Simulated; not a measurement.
One composition, many first guesses: H7Si3, drawn as [SiH2][SiH2][SiH3]. Multiplicity 2 throughout.

Start A:

```xyz
10

Si     1.1767     1.6319     0.8869
Si    -0.7017     0.4654     0.3392
Si    -0.3534    -1.6007    -0.6331
H      2.5174     1.0920     0.6321
H      1.2849     3.0573     0.5727
H     -1.6885     0.3010     1.4310
H     -1.4253     1.3385    -0.6091
H     -0.9320    -2.7037     0.1378
H      1.0701    -1.9089    -0.7878
H     -0.9485    -1.6728    -1.9697
```
Charge 0, spin multiplicity 2.

Level of theory: B3LYP (VWN5)/def2-TZVP, unrestricted as run.

```tsv
	start	first stationary point	final structure	point group; torsions Si1-Si2-Si3-H8, H4-Si1-Si2-Si3 (°)	ΔE (kcal/mol)
A	torsions set: Si1-Si2-Si3-H8 = 120 deg, H4-Si1-Si2-Si3 = 0 deg	minimum	same bonds	C1; 60, 56	0.0
B	torsions set: Si1-Si2-Si3-H8 = 120 deg, H4-Si1-Si2-Si3 = 180 deg	minimum	same bonds	C1; 180, 176	0.0
C	torsions set: Si1-Si2-Si3-H8 = 60 deg, H4-Si1-Si2-Si3 = 60 deg	minimum	same bonds	C1; 60, 55	0.0
D	torsions set: Si1-Si2-Si3-H8 = 60 deg, H4-Si1-Si2-Si3 = 90 deg	minimum	same bonds	C1; 60, 55	0.0
E	torsions set: Si1-Si2-Si3-H8 = 0 deg, H4-Si1-Si2-Si3 = 120 deg	minimum	same bonds	C1; -60, 177	0.0
F	flat 2D drawing taken as the geometry	no bound minimum reached	separated H4Si2 + H3Si (closest contact H···H 5.5 Å)	C2v	54.9
G	reference geometry (rough xTB geometry)	minimum	same bonds	C1; 180, 178	0.0
```

ΔE is the electronic energy of the final structure above the lowest one found. Bonds are judged by distance (1.2 times the sum of covalent radii, 1.32 for bridging hydrogen, 1.5 where pieces are held stiffly; atoms across a flat four-ring of two O, N, S or halogen bridges, and doubly bridged s-block atoms, are not joined). A few starts can't show that the lowest structure is among them.
F: Which piece holds the spin is not read from the run.
